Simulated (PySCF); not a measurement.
A series of related molecules.

All values: PBE0/pcSseg-1 (PySCF) at GFN2-xTB geometries, gas phase, one conformer each.

**Question.** Rank by the lowest Hirshfeld charge on any atom, highest value first.
A. `C=C([SiH3])[Si@H](Cl)[SiH2][SiH3]`
B. `Cl[Si@H](C(C)=C)[SiH2][SiH3]`
C. `C=C1C[Si@@H]([SiH3])[Si@@H]1Cl`

**Answer.** B (-0.118 e), C (-0.161 e), A (-0.177 e).

**Question.** Rank by LUMO energy, highest first.
A. `C=C(C)[Si@H]([SiH3])Cl`
B. `C=C1C[Si@@H]([SiH3])[Si@@H]1Cl`
C. `[Si@H](Cl)([SiH2][SiH3])C(C)=C`
D. `C=C([SiH3])[Si@H](Cl)[SiH2][SiH3]`

**Answer.** A (-0.61 eV), C (-0.85 eV), D (-1.16 eV), B (-1.36 eV).

All values together:

```csv
SMILES,change,formula,μ (D),HOMO (eV),LUMO (eV),lowest IAO charge (e),highest IAO charge (e),lowest Hirshfeld charge (e),highest Hirshfeld charge (e)
C=C(C)[Si@@H](Cl)[SiH2][SiH3],parent,C3H11ClSi3,1.89,-7.63,-0.85,-0.419 (C),+0.661 (Si),-0.118 (C/Cl),+0.276 (Si)
C=C1C[Si@@H]([SiH3])[Si@@H]1Cl,ring closed by a new Si-C bond,C3H9ClSi3,1.75,-7.56,-1.36,-0.518 (C),+0.641 (Si),-0.161 (C),+0.264 (Si)
C=C(C)[Si@H]([SiH3])Cl,terminal Si group replaced by H,C3H9ClSi2,1.90,-7.66,-0.61,-0.419 (C),+0.647 (Si),-0.118 (C/Cl),+0.277 (Si)
C=C([SiH3])[Si@H](Cl)[SiH2][SiH3],C replaced by Si,C2H11ClSi4,1.97,-7.98,-1.16,-0.522 (C),+0.666 (Si),-0.177 (C),+0.298 (Si)
```

Conformers: `[CH2:1]=[C:2]([CH3:3])[Si@@H:4]([Cl:5])[SiH2:6][SiH3:7]` with C1–C2–Si4–Cl5 -13°, C2–Si4–Si6–Si7 -103°; `[CH2:1]=[C:2]1[CH2:3][Si@@H:4]([SiH3:5])[Si@@H:6]1[Cl:7]` with C1–C2–C3–Si4 -163°, C2–C3–Si4–Si5 -134°, C3–Si4–Si6–Cl7 118°, C1–C2–Si6–Si4 164°; `[CH2:1]=[C:2]([CH3:3])[Si@H:4]([SiH3:5])[Cl:6]` with C1–C2–Si4–Si5 119°; `[CH2:1]=[C:2]([SiH3:3])[Si@H:4]([Cl:5])[SiH2:6][SiH3:7]` with C1–C2–Si4–Cl5 142°, C2–Si4–Si6–Si7 41°.

**Question.** Give the shifts from the parent, `C=C(C)[Si@@H](Cl)[SiH2][SiH3]`.

**Answer.** 
```csv
SMILES,change in μ (D),change in HOMO (eV),change in LUMO (eV)
C=C1C[Si@@H]([SiH3])[Si@@H]1Cl,-0.14,+0.07,-0.51
C=C(C)[Si@H]([SiH3])Cl,+0.01,-0.03,+0.24
C=C([SiH3])[Si@H](Cl)[SiH2][SiH3],+0.08,-0.35,-0.31
```

Run times: 4 timed runs behind this (PBE0/pcSseg-1 NMR shielding; inputs of 15 to 18 atoms) took 51 to 85 s of wall time each, on one thread of Arm Neoverse N1. The hosts were shared, so the times are rough.
